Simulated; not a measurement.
## Abstraction of H: SiH2(CH3)(OH) + Al(CH2)(CH3)F → SiH2(CH2)(OH) + Al(CH3)2F

Species: SiH2(CH3)(OH), singlet; Al(CH2)(CH3)F, doublet; SiH2(CH2)(OH), doublet; Al(CH3)2F, singlet. A radical takes H: the energy is the difference in strength between two C–H bonds in different surroundings.

Shapes, held fixed at every level: PBE0-D4/def2-TZVP. Flexible molecules stand in one conformer, not always the lowest. Programs: an electronic-structure code. Electronic energies: no zero-point or thermal term.

| level | kind | ΔE (kJ/mol) | less CCSD(T)/CBS estimate |
| --- | --- | --- | --- |
| B3LYP-D4/def2-TZVPP | global hybrid | +11.3 | -1.3 |
| BHLYP-D4/def2-TZVPP | global hybrid | +13.1 | +0.5 |
| wB97X-V/def2-TZVPP | range-separated hybrid | +12.8 | +0.2 |
| MP2/def2-SVP | perturbation theory | +14.5 | +1.9 |
| MP2/def2-TZVPP | perturbation theory | +13.5 | +0.9 |
| CCSD/def2-SVP | coupled cluster or CI | +14.6 | +2.0 |
| CCSD(T)/CBS estimate | coupled cluster or CI | +12.6 | 0.0 |

The highest level, CCSD(T)/CBS estimate, gives ΔE = +12.6 kJ/mol; the levels span +11.3 to +14.6. The column of differences is taken from that level and isn't an error. No measured value is set beside it here. Open shells run unrestricted unless RO is named. The CBS estimate extrapolates MP2 from def2-TZVPP and def2-QZVPP and adds CCSD(T) − MP2 in the triple-zeta set, cores frozen.

Time and hardware: 23 of the runs behind this (inputs of 8 to 10 atoms) took 3 s to 2.1 min of wall time each (median 6.5 s), on 2 to 4 threads of AMD EPYC 7B13 (where recorded). For example: BHLYP-D4/def2-TZVPP single point (4 runs), 3 to 6.5 s each; CCSD(T)/def2-TZVPP single point (4 runs), 56 s to 2.1 min each. The times give a sense of scale, and aren't a controlled comparison. Some hosts were shared, and the program was a development build.
